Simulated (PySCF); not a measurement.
Here is a job for PySCF.
```python
from pyscf import gto, scf, dft
from pyscf.prop import polarizability

mol = gto.Mole()
mol.atom = '''
    O    -0.64110528    1.54626455   -0.32087169
    Ge    0.02283961    0.03832320   -0.00084131
    O     1.67088696    0.18163381    0.28293923
    F    -0.29269606   -1.06194969   -1.27930474
    F    -0.76968533   -0.72064860    1.31843804
    H    -1.58082964    1.60479990   -0.50111149
    H     2.17314113   -0.61094453    0.47929343
'''
mol.basis = '6-31g'
mol.verbose = 4
mol.build()

mf = dft.RKS(mol)
mf.xc = 'pbe'
mf.kernel()
alpha = mf.Polarizability().polarizability()[2, 2]
print('alpha_zz =', alpha)
```

Task: What does this run give for the HOMO energy, nuclear repulsion energy, polarisability along z, number of basis functions, Mulliken (on the basis functions themselves) charges in atom order, total energy?

Result: 
* **HOMO energy**: -8.20 eV
* **nuclear repulsion energy**: 454.1190 Eh
* **polarisability along z**: 21.9 bohr³
* **number of basis functions**: 67
* **Mulliken (on the basis functions themselves) charges in atom order**: O1 -0.68, Ge2 1.28, O3 -0.68, F4 -0.38, F5 -0.38, H6 0.42, H7 0.42
* **total energy**: -2427.341910 Ha
